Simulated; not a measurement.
Ionisation ladder of curium, from Cm44+ to Cm65+. Each ion is in the ground configuration listed by NIST, and IE = E(next ion) - E(this ion). Method: non-relativistic Kohn-Sham, TPSS, spin-polarised, spherical densities, point nucleus; open shells are filled with parallel spins first (spin-orbit coupling, left out, can overturn this in heavy ions); meta-GGA in the generalised Kohn-Sham scheme; relativity is left out, which matters for an element this heavy; computed with a radial shooting solver on a logarithmic mesh with Libxc functionals.

| species | configuration | E (hartree) | IE, Delta-SCF (eV) | -e(HOMO) (eV) | HOMO | IE, NIST (eV) | kind | error (eV) |
|---|---|---|---|---|---|---|---|---|
| Cm44+ | [Kr] 4d10 4f6 | -27228.3111 | 2212.6 | 2174.2 | 4f up | 2160 | theory | +52.6 |
| Cm45+ | [Kr] 4d10 4f5 | -27147.0010 | 2289.8 | 2251.0 | 4f up | 2240 | theory | +49.8 |
| Cm46+ | [Kr] 4d10 4f4 | -27062.8519 | 2367.9 | 2328.7 | 4f up | 2320 | theory | +47.9 |
| Cm47+ | [Kr] 4d10 4f3 | -26975.8325 | 2446.9 | 2407.3 | 4f up | 2410 | theory | +36.9 |
| Cm48+ | [Kr] 4d10 4f2 | -26885.9122 | 2526.6 | 2486.6 | 4f up | 2490 | theory | +36.6 |
| Cm49+ | [Kr] 4d10 4f1 | -26793.0615 | 2607.1 | 2566.7 | 4f up | 2580 | theory | +27.1 |
| Cm50+ | [Kr] 4d10 | -26697.2523 | 2990.0 | 2953.2 | 4d | 2976 | theory | +14.0 |
| Cm51+ | [Kr] 4d9 | -26587.3735 | 3063.7 | 3026.8 | 4d down | 3050 | theory | +13.7 |
| Cm52+ | [Kr] 4d8 | -26474.7831 | 3137.8 | 3100.7 | 4d down | 3125 | theory | +12.8 |
| Cm53+ | [Kr] 4d7 | -26359.4698 | 3212.2 | 3175.0 | 4d down | 3207 | theory | +5.2 |
| Cm54+ | [Kr] 4d6 | -26241.4251 | 3286.6 | 3249.4 | 4d down | 3284 | theory | +2.6 |
| Cm55+ | [Kr] 4d5 | -26120.6432 | 3382.3 | 3344.0 | 4d up | 3360 | theory | +22.3 |
| Cm56+ | [Kr] 4d4 | -25996.3472 | 3459.1 | 3420.6 | 4d up | 3515 | theory | -55.9 |
| Cm57+ | [Kr] 4d3 | -25869.2285 | 3536.2 | 3497.6 | 4d up | 3593 | theory | -56.8 |
| Cm58+ | [Kr] 4d2 | -25739.2764 | 3613.5 | 3574.8 | 4d up | 3679 | theory | -65.5 |
| Cm59+ | [Kr] 4d1 | -25606.4827 | 3691.0 | 3652.2 | 4d up | 3758 | theory | -67.0 |
| Cm60+ | [Kr] | -25470.8424 | 3991.2 | 3954.7 | 4p | 4078 | theory | -86.8 |
| Cm61+ | [Ar] 3d10 4s2 4p5 | -25324.1672 | 4063.8 | 4027.7 | 4p down | 4156 | theory | -92.2 |
| Cm62+ | [Ar] 3d10 4s2 4p4 | -25174.8254 | 4135.0 | 4099.7 | 4p down | 4239 | theory | -104.0 |
| Cm63+ | [Ar] 3d10 4s2 4p3 | -25022.8684 | 4230.3 | 4193.2 | 4p up | 4317 | theory | -86.7 |
| Cm64+ | [Ar] 3d10 4s2 4p2 | -24867.4070 | 4304.1 | 4267.4 | 4p up | 4791 | theory | -486.9 |
| Cm65+ | [Ar] 3d10 4s2 4p1 | -24709.2346 | 4376.4 | 4340.6 | 4p up | 4880 | theory | -503.6 |

Reference values: NIST Atomic Spectra Database (exp. = measured, semi-emp. = semi-empirical, theory = theoretical value adopted there). The ionisation energy per charge of the ion left behind rises most, in proportion, at Cm50+ ([Kr] 4d10), from 52.142 to 58.627 eV. Relativity is left out here, which matters for elements this heavy. Open shells are spherical and high-spin; term and fine-structure splittings are not resolved.

Cost: 23 timed runs behind this took 0.09 to 0.15 s of wall time each (median 0.12 s), on one thread (processor not recorded).
